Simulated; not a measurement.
Reactions of CH$_{8}$N$_{2}$Si$_{2}$, SMILES `N[SiH2]N1C[SiH2]1`.

Computed with an electronic-structure code on PBE0-D4/def2-TZVP structures; ΔE is electronic, products minus reactants. CCSD(T)/CBS is the MP2 limit (def2-TZVPP, def2-QZVPP) plus CCSD(T) − MP2 in def2-TZVPP, frozen cores. This one scheme is used for every species. DFT in def2-TZVPP. For Br outer-core shells are correlated without core-valence functions, which leaves a few kJ/mol of doubt a bond. Scalar relativity is left out up to krypton. Each species was taken in one conformer, which may not be the lowest. Close contacts that the SMILES don't draw, and that count in the energies: Br···B 2.66 Å in `B[SiH](F)Br`.

| reaction | ωB97X-V (kcal/mol) | ωB97M-V (kcal/mol) | CCSD/CBS(def2) (kcal/mol) | CCSD(T)/CBS(def2) (kcal/mol) |
| --- | --- | --- | --- | --- |
| `N[SiH2]N1C[SiH2]1` → `C=N[SiH](N)[SiH3]` | 5.9 | 7.1 | 6.0 | 5.7 |
| `N[SiH2]N1C[SiH2]1` + `B[SiH](F)Br` → `N[SiH2][SiH](F)Br` + `BN1C[SiH2]1` | -19.2 | -18.0 | -18.1 | -17.9 |
| `N[SiH2]N1C[SiH2]1` → `N=C([SiH3])[SiH2]N` | 20.8 | 20.9 | 20.8 | 20.0 |
| `N[SiH2]N1C[SiH2]1` + `N[Si](O)(O)O` → `N[SiH2]O[Si](N)(O)O` + `C1N[SiH2]1` | -11.0 | -11.1 | -10.2 | -10.5 |
| `N[SiH2]N1C[SiH2]1` + `N[CH]([AlH2])[SiH3]` → `N[SiH2]C(N)[SiH3]` + `[AlH2][N]1C[SiH2]1` | -8.0 | -7.9 | -7.8 | -8.2 |
| `N[SiH2]N1C[SiH2]1` → `C1N[SiH2]1` + `N[SiH]` | 59.0 | 55.6 | 57.6 | 57.6 |

Largest T1 diagnostic: 0.015, for `N[SiH]`.

Wall-clock times of runs on species here (5 to 15 atoms): PBE0-D4/def2-TZVPP single point (13 runs), 0.95 to 8.5 s each on 2 to 4 threads, plus one NVIDIA H100 GPU for 2 of the runs; PBE0-D4/def2-TZVP vibrational analysis (7 runs), 22 s to 3.4 min each on 2 to 4 threads. They ran on various AMD EPYC, Arm Neoverse and Intel Xeon processors. The hosts and some GPUs were shared with other jobs. The program was a development build.
